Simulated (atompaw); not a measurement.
# Plane-wave convergence, PAW (atompaw) potential for plutonium (Pu)

```
Element                 : plutonium (Pu)
Generator               : atompaw 4.2.0.5
Type                    : PAW
Functional              : PBE
Relativity              : scalar-relativistic
Frozen core             : [Xe] 4f14 5d10
Valence charge          : 16
Reference configuration : 5f5 6s2 6p6 6d1 7s2 7p0
Partial waves           : 6s (bound): rc 1.80 bohr; 7s (bound): rc 2.65 bohr; 6p (bound): rc 2.65 bohr; 7p (bound, empty): rc 2.65 bohr; 6d (bound): rc 2.55 bohr; 6d channel at 0.5 Ry: rc 2.55 bohr; 5f (bound): rc 2.65 bohr; 5f channel at 1.8 Ry: rc 2.65 bohr
Local potential         : vpsmatchnc scheme with l = 4 at 0 Ry, radius 2.55 bohr
Core correction         : smooth core density matched at 2.30 bohr
Augmentation charge     : sinc compensation charge, radius 2.40 bohr; PAW radius 2.65 bohr; waves and projectors: custom polynom2 7 10 vanderbiltortho
```

The pseudo-atom Hamiltonian at the reference potential is diagonalised in spherical Bessel functions j_l(qr) that vanish at 20 bohr, with q² up to the cutoff. All-electron valence levels (Ry): 6s -3.8223, 7s -0.3216, 6p -1.8144, 7p -0.0828, 6d -0.1607, 5f -0.3787.

Task: How do the lowest levels (Ry) of each channel move with the cutoff, and are there ghosts?

Result:

```
cutoff (Ry)     s #1     s #2     s #3     p #1     p #2    p #3     d #1     f #1  Σ f·Δε (mRy)
          8  -3.8128  -0.3196  -0.0020  -1.7638  -0.0792  0.0512  -0.1335  -0.3343         575.7
         12  -3.8220  -0.3212  -0.0021  -1.8057  -0.0820  0.0502  -0.1509  -0.3440         236.9
         21  -3.8222  -0.3215  -0.0099  -1.8114  -0.0825  0.0501  -0.1589  -0.3747          40.5
         30  -3.8222  -0.6158  -0.3215  -1.8133  -0.0827  0.0500  -0.1600  -0.3765          19.1
         45  -3.8223  -1.0107  -0.3216  -1.8140  -0.0827  0.0500  -0.1605  -0.3780           6.0
         55  -3.8223  -1.0623  -0.3216  -1.8142  -0.0828  0.0500  -0.1606  -0.3784           2.5
         80  -3.8223  -1.0727  -0.3216  -1.8143  -0.0828  0.0500  -0.1606  -0.3786           0.9
        100  -3.8223  -1.0734  -0.3216  -1.8143  -0.0828  0.0500  -0.1607  -0.3787           0.4
        400  -3.8223  -1.0734  -0.3216  -1.8144  -0.0828  0.0500  -0.1607  -0.3787           0.0
```

Result: ghost state, extra bound levels that the all-electron valence spectrum of the same l lacks: s at -14.6 eV (a true bound ghost makes a file unfit for plane-wave use); 10 mRy is reached at 35 Ry and 1 mRy at 80 Ry.

Run time: the atompaw run behind this took 21 s of wall time on one thread (processor not recorded).
